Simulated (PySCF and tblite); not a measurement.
Results of a calculation; reference values are marked as such.
Conformer ensemble of C5H4O2, numbered as in [O:1]=[CH:2][c:3]1[cH:4][cH:5][cH:6][o:7]1

Conformers came from 90 starts (ETKDG and KDG, MMFF94s, GFN2-xTB); geometries are PBE0-D3(BJ)/def2-SVP. Weights use PBE0-D3(BJ)/def2-TZVP energies plus GFN2-xTB zero-point and thermal terms (modes under about 100 cm⁻¹ blended into free rotors). Symmetry numbers and mirror images are counted. Conformers within 4 kcal/mol (GFN2-xTB free energy) were kept, 5 at most. GIAO shieldings: PBE0/pcSseg-1. Shifts are against TMS (¹H), TMS (¹³C) at the same level. Run with PySCF (density fitting) and tblite.

Torsions listed: O1–C2–C3–O7.

| conformer | shape | symmetry | E(GFN2) kcal/mol | E(DFT) kcal/mol | G(298.15 K) kcal/mol | weight % | dipole D |
| --- | --- | --- | --- | --- | --- | --- | --- |
| 1 | 180° | Cs | 0.00 | 0.00 | 0.00 | 69.4 | 3.64 |
| 2 | 1° | Cs | 1.66 | 0.48 | 0.48 | 30.6 | 4.18 |

Weights (%) against temperature:

```json
{"T (K)": "220", "1": "75.0", "2": "25.0", "S(mix) cal/mol/K": "1.12"}
{"T (K)": "260", "1": "71.8", "2": "28.2", "S(mix) cal/mol/K": "1.18"}
{"T (K)": "298.15", "1": "69.4", "2": "30.6", "S(mix) cal/mol/K": "1.22"}
{"T (K)": "340", "1": "67.3", "2": "32.7", "S(mix) cal/mol/K": "1.26"}
{"T (K)": "380", "1": "65.8", "2": "34.2", "S(mix) cal/mol/K": "1.28"}
```

Averaged shifts at 298.15 K. ¹H: 9.70 (H2, 1H), 7.53 (H6, 1H), 7.37 (H4, 1H), 6.72 (H5, 1H) ppm. ¹³C: 180.0 (C2), 157.4 (C3), 151.1 (C6), 123.2 (C4), 118.0 (C5) ppm.

Coordinates of conformer 1 (Å):

```xyz
11

O     2.696    0.677   -0.850
C     2.015   -0.212   -0.397
C     0.589   -0.085   -0.131
C    -0.296    0.951   -0.303
C    -1.556    0.470    0.141
C    -1.340   -0.820    0.548
O    -0.056   -1.160    0.388
H     2.435   -1.217   -0.143
H    -0.046    1.931   -0.703
H    -2.504    1.004    0.159
H    -1.994   -1.585    0.960
```

Coordinates of conformer 2 (Å):

```xyz
11

O     2.676    1.231    0.210
C     2.052    0.204    0.107
C     0.600    0.101    0.059
C    -0.221   -0.999   -0.033
C    -1.551   -0.501   -0.029
C    -1.431    0.860    0.064
O    -0.148    1.227    0.117
H     2.557   -0.794    0.042
H     0.104   -2.036   -0.093
H    -2.476   -1.070   -0.085
H    -2.163    1.663    0.100
```

Shifts are unscaled: against experiment ¹³C can be off by 15 ppm or more and ¹H by 0.8 ppm.

Search and properties took 46 s on 1 thread of Arm Neoverse V2, on a host shared with other jobs (rough), launched as `OMP_NUM_THREADS=1 python ens_run.py task.json out`.
